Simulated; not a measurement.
Kinetic energies: the exact non-interacting value of the Kohn-Sham orbitals and orbital-free approximations, as 100 (|E| - |E exact|)/|E exact|, negative where the magnitude is too small. Species: Zn2+ [Ar] 3d10; Mg [Ne] 3s2; Ag+ [Kr] 4d10; Mc [Rn] 5f14 6d10 7s2 7p3. Method: non-relativistic Kohn-Sham, exchange-only B88, spin-polarised, spherical densities, point nucleus; computed with a radial shooting solver on a logarithmic mesh with Libxc functionals. Every spin shell is full or empty, so the densities are truly spherical. Functionals are evaluated on that one density, not self-consistently.

| functional | Zn2+ | Mg | Ag+ | Mc |
|---|---|---|---|---|
| exact (hartree) | 1777.15 | 199.632 | 5197.51 | 43584.2 |
| Thomas-Fermi | -6.36 | -7.94 | -5.39 | -4.10 |
| TF + vW | +43.01 | +58.29 | +37.02 | +27.22 |
| TF + vW/9 | -0.88 | -0.58 | -0.68 | -0.62 |
| TF + vW/5 | +3.51 | +5.31 | +3.09 | +2.16 |
| LC94 | -0.12 | +0.06 | +0.07 | +0.04 |
| APBEK | -0.03 | +0.20 | +0.13 | +0.05 |
| revAPBEK | +0.21 | +0.62 | +0.31 | +0.16 |
| Perdew 92 | -0.86 | -0.57 | -0.67 | -0.62 |
| Thakkar | -0.56 | -0.05 | -0.55 | -0.88 |
| PG1 | +18.51 | +27.80 | +15.45 | +10.79 |

Time and hardware: 4 timed runs behind this took 0.1 to 0.25 s of wall time each, on one thread (processor not recorded).
